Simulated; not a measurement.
Reactions of C3H9AlSi (`[CH3][Al]1[CH2]C[SiH2]1`).

Gas-phase electronic energies from the program, PBE0-D4/def2-TZVP geometries. CCSD(T)/CBS is the MP2 limit (def2-TZVPP, def2-QZVPP) plus CCSD(T) − MP2 in def2-TZVPP, frozen cores. This one scheme is used for every species, atoms too. Functionals use def2-TZVPP. No spin–orbit coupling; open shells (•) take unrestricted orbitals. Spin–orbit coupling would lower the free atoms: a little for Al, C, Si. Bonds to Ga are less sure, by a few kJ/mol each and by 10 to 20 or more in all where they break to atoms, as the def2 sets lack core-valence functions. Scalar relativity is left out up to krypton. One conformer a species, not always the lowest.

| reaction | PBE-D4 (kcal/mol) | ωB97M-V (kcal/mol) | B2PLYP (kcal/mol) |
| --- | --- | --- | --- |
| `[CH3][Al]1[CH2]C[SiH2]1` + `B[CH2][GaH2]` → `CB[CH2][GaH2]` + `[CH2]1C[SiH2][AlH]1` | -0.7 | -0.3 | 0.0 |
| `[CH3][Al]1[CH2]C[SiH2]1` → `CC1[CH2][AlH][SiH2]1` | 11.6 | 11.6 | 12.0 |
| `[CH3][Al]1[CH2]C[SiH2]1` → `C=[CH][Al]([CH3])[SiH3]` | 7.5 | 5.9 | 2.7 |
| `[CH3][Al]1[CH2]C[SiH2]1` → Al• + 3 C• + 9 H• + Si• | 1200.8 | 1190.5 | 1172.7 |
| `[CH3][Al]1[CH2]C[SiH2]1` → `C[C@H]1[AlH][Si@@H]1C` | 18.3 | 19.8 | 19.3 |
| `[CH3][Al]1[CH2]C[SiH2]1` → `C[Si]1([AlH2])CC1` | 11.3 | 13.0 | 12.1 |
| `[CH3][Al]1[CH2]C[SiH2]1` + HCl → `[Cl][Al]1[CH2]C[SiH2]1` + CH₄ | -41.5 | -42.5 | -43.6 |
| `[CH3][Al]1[CH2]C[SiH2]1` + H₂ → `[CH2]1C[SiH2][AlH]1` + CH₄ | -4.3 | -5.1 | -6.2 |
| `[CH3][Al]1[CH2]C[SiH2]1` → `C=[CH][AlH][CH2][SiH3]` | 9.8 | 3.8 | 2.1 |
| `[CH3][Al]1[CH2]C[SiH2]1` + `O[SiH](O)F` → `[CH2]1C[SiH2][AlH]1` + `C[Si](O)(O)F` | -1.7 | -2.2 | -1.2 |

Task: Give the CCSD(T)/CBS values in the same order. (An estimate is asked.)

Result: The calculation gave: -0.4, 11.1, 4.0, 1187.4, 19.3, 12.5, -42.6, -5.0, 3.1, -1.6 kcal/mol.

Largest T1 diagnostic: 0.018, for Al•.

Wall-clock times of runs on species here (2 to 14 atoms): PBE-D4/def2-TZVPP single point (15 runs), 0.1 to 4.2 s each on 2 to 4 threads; CCSD(T)/def2-TZVPP single point (15 runs), 0.1 s to 16 min each on 2 to 4 threads, plus one NVIDIA H100 GPU for 2 of the runs. They ran on various AMD EPYC, Arm Neoverse and Intel Xeon processors (where recorded). Some hosts and some GPUs were shared with other jobs. The program was a development build.
